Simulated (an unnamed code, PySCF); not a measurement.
iodoethane (C$_{2}$H$_{5}$I), singlet, geometry from GFN2-xTB (all electrons, no relativity). Base run: CASSCF(2,3)/STO-3G in PySCF.

Here is a job for PySCF.
```python
from pyscf import gto, scf, mcscf
import numpy

mol = gto.M(
    atom='''
C    -2.410940   -0.350541   -0.192051
C    -1.086930   -1.041813   -0.420349
I     0.588074    0.229098    0.101075
H    -2.533852   -0.074476    0.853244
H    -3.220387   -1.026246   -0.467269
H    -2.492978    0.549260   -0.798342
H    -0.987281   -1.931940    0.195354
H    -0.946177   -1.304688   -1.465543
''',
    basis='sto-3g',
    charge=0,
    spin=0,
    verbose=3,
)

mf = scf.RHF(mol)
mf.kernel()
mc = mcscf.CASSCF(mf, 3, 2)
mc.fix_spin_(ss=0.0)
mc.kernel()
occ = numpy.linalg.eigvalsh(mc.fcisolver.make_rdm1(mc.ci, mc.ncas, mc.nelecas))[::-1]
ss = mc.fcisolver.spin_square(mc.ci, mc.ncas, mc.nelecas)[0]
print('natural occupations', occ.round(4), ' <S^2>', round(ss, 4))
```

Programs used: unnamed code, PySCF; a row that names a program was run with it.

The base run was repeated with changes; each row names its change, and settings that it needs were set with it.

```json
[
 {"change": "base", "ΔE vs base (kcal/mol)": "0.000", "natural occupations": "1.98 0.02 0.00", "<S^2> of the state": "0.00"},
 {"change": "orbitals = fixed (CASCI); correction = SC-NEVPT2", "ΔE vs base (kcal/mol)": "-61.06", "natural occupations": "2.00 0.00 0.00", "<S^2> of the state": "0.00"},
 {"change": "active space = 2 electrons, 2 orbitals", "ΔE vs base (kcal/mol)": "-2.44", "natural occupations": "1.96 0.04", "<S^2> of the state": "0.00"},
 {"change": "orbitals = fixed (CASCI)", "ΔE vs base (kcal/mol)": "9.66", "natural occupations": "2.00 0.00 0.00", "<S^2> of the state": "0.00"},
 {"change": "correction = SC-NEVPT2", "ΔE vs base (kcal/mol)": "?", "natural occupations": "1.98 0.02 0.00", "<S^2> of the state": "0.00"},
 {"change": "active space = 6 electrons, 7 orbitals", "ΔE vs base (kcal/mol)": "?", "natural occupations": "?", "<S^2> of the state": "0.00"},
 {"change": "start = MP2 natural orbitals", "ΔE vs base (kcal/mol)": "-2.52", "natural occupations": "1.96 0.04 0.00", "<S^2> of the state": "0.00"},
 {"change": "code = unnamed; correction = SC-NEVPT2, all electrons", "ΔE vs base (kcal/mol)": "?", "natural occupations": "-", "<S^2> of the state": "-"},
 {"change": "active space = 8 electrons, 6 orbitals", "ΔE vs base (kcal/mol)": "-15.64", "natural occupations": "2.00 2.00 1.98 1.96 0.05 0.02", "<S^2> of the state": "0.00"},
 {"change": "active space = 6 electrons, 5 orbitals", "ΔE vs base (kcal/mol)": "-15.30", "natural occupations": "2.00 1.98 1.96 0.05 0.02", "<S^2> of the state": "0.00"},
 {"change": "solver = newton", "ΔE vs base (kcal/mol)": "2.95", "natural occupations": "1.99 0.01 0.00", "<S^2> of the state": "0.00"}
]
```

### Question
Some entries are withheld; supply them.

### Answer

- correction = SC-NEVPT2, ΔE vs base (kcal/mol): -64.5
- active space = 6 electrons, 7 orbitals, ΔE vs base (kcal/mol): -29.25
- active space = 6 electrons, 7 orbitals, natural occupations: 1.98 1.98 1.95 0.05 0.02 0.02 0.00
- code = unnamed; correction = SC-NEVPT2, all electrons, ΔE vs base (kcal/mol): -65.5

Active orbitals are taken around the Fermi level unless the row says otherwise; CASSCF can end in different local minima, and two programs can end on different orbitals. State-averaged rows give the lowest state.
